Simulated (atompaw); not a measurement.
# Logarithmic derivatives: potassium (K), PAW (atompaw)

```json
{"Element": "K (Z = 19)", "Generator": "atompaw 4.2.0.5", "Type": "PAW", "Functional": "LDA (PW92)", "Relativity": "scalar-relativistic", "Frozen core": "[Ne]", "Valence charge": "9", "Reference configuration": "3s2 3p6 3d0 4s0 4p1", "Partial waves": "3s (bound): rc 1.75 bohr; 4s (bound, empty): rc 3.00 bohr; 3p (bound): rc 1.90 bohr; 4p (bound): rc 2.15 bohr; 3d (bound, empty): rc 3.00 bohr; 3d channel at 3.05 Ry: rc 3.00 bohr", "Local potential": "bessel scheme, radius 2.65 bohr", "Core correction": "smooth core density matched at 2.10 bohr", "Augmentation charge": "sinc compensation charge, radius 2.90 bohr; PAW radius 3.00 bohr; waves and projectors: custom rrkj vanderbiltortho"}
```

The phase is arctan(r·u′/u) with u = r·R(r), unwrapped; energies in Ry, scanned from -5 to 5 Ry. A pole is an energy at which the radial function vanishes at the test radius. The pseudo phase is shifted by a multiple of π to meet the all-electron one at the reference energy, and phase errors are pseudo minus all-electron; the curves can meet again beyond the range given. Levels narrower than the energy grid can be missing from the lists of poles.

```csv
channel,radius (bohr),reference energy (Ry),"poles, all-electron","poles, pseudo",unbroken range about the reference energy with phases within 0.05 rad,phase error 1 Ry above the reference energy (rad)
s,3.01,-0.23,"-2.65, 2.17","-2.65, 1.89",below 2.3,-0.024
p,3.01,-0.10,"-1.39, 2.91","-1.39, 2.96",below 5.0,+0.004
d,3.01,-0.04,"0.51, 3.98","0.71, 4.36",below 0.1,+0.142
```

Phases in the d channel:

```json
{"E (Ry)": "-5.00", "all-electron": "1.423", "pseudo": "1.439"}
{"E (Ry)": "-4.52", "all-electron": "1.415", "pseudo": "1.433"}
{"E (Ry)": "-4.04", "all-electron": "1.406", "pseudo": "1.425"}
{"E (Ry)": "-3.56", "all-electron": "1.395", "pseudo": "1.417"}
{"E (Ry)": "-3.08", "all-electron": "1.382", "pseudo": "1.405"}
{"E (Ry)": "-2.60", "all-electron": "1.365", "pseudo": "1.391"}
{"E (Ry)": "-2.12", "all-electron": "1.343", "pseudo": "1.372"}
{"E (Ry)": "-1.64", "all-electron": "1.311", "pseudo": "1.343"}
{"E (Ry)": "-1.16", "all-electron": "1.259", "pseudo": "1.296"}
{"E (Ry)": "-0.68", "all-electron": "1.152", "pseudo": "1.193"}
{"E (Ry)": "-0.20", "all-electron": "0.715", "pseudo": "0.738"}
{"E (Ry)": "0.28", "all-electron": "-1.328", "pseudo": "-1.250"}
{"E (Ry)": "0.76", "all-electron": "-1.709", "pseudo": "-1.591"}
{"E (Ry)": "1.24", "all-electron": "-1.939", "pseudo": "-1.738"}
{"E (Ry)": "1.72", "all-electron": "-2.534", "pseudo": "-1.979"}
{"E (Ry)": "2.20", "all-electron": "-4.004", "pseudo": "-3.454"}
{"E (Ry)": "2.68", "all-electron": "-4.450", "pseudo": "-4.431"}
{"E (Ry)": "3.16", "all-electron": "-4.595", "pseudo": "-4.594"}
{"E (Ry)": "3.64", "all-electron": "-4.672", "pseudo": "-4.660"}
{"E (Ry)": "4.12", "all-electron": "-4.727", "pseudo": "-4.699"}
{"E (Ry)": "4.60", "all-electron": "-4.776", "pseudo": "-4.725"}
```

The atompaw run behind this took 13 s of wall time on one thread (processor not recorded).
